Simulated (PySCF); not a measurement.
**How methods differ on the ionisation energy of U⁴⁶⁺**

U⁴⁶⁺ [Kr] 4d10 → U⁴⁷⁺ [Kr] 4d9 [4d3/2^4 4d5/2^5, M_J = 5/2], as a difference of total energies. Computed with PySCF 2.14 in an even-tempered Gaussian basis (16 s from 6.3 bohr⁻², ratio 2.8; 14 p from 8.2 bohr⁻², ratio 2.8; 9 d from 8.2 bohr⁻², ratio 2.8; 3 f from 37 bohr⁻², ratio 3), with the two-component X2C-1e Hamiltonian. Correlated levels: [Ar] 3d10 frozen; the 90 highest virtual spinors dropped. "Screened" scales the spin-orbit matrix elements by Boettger's factors to mimic the two-electron term; Breit and QED terms are absent.

| method | ionisation energy (eV) |
| --- | --- |
| GHF (spin-free) | 2600.8 |
| GMP2 (spin-free) | 2601.2 |
| GHF (screened spin-orbit) | 2577.3 |
| GMP2 (screened spin-orbit) | 2577.7 |

Breit and QED terms and the two-electron picture change are absent.

The spin-free rows lack the spin-orbit shift.

For comparison: 2578 ± 4 eV (theoretical estimate listed by NIST; NIST Atomic Spectra Database, ionization energies).
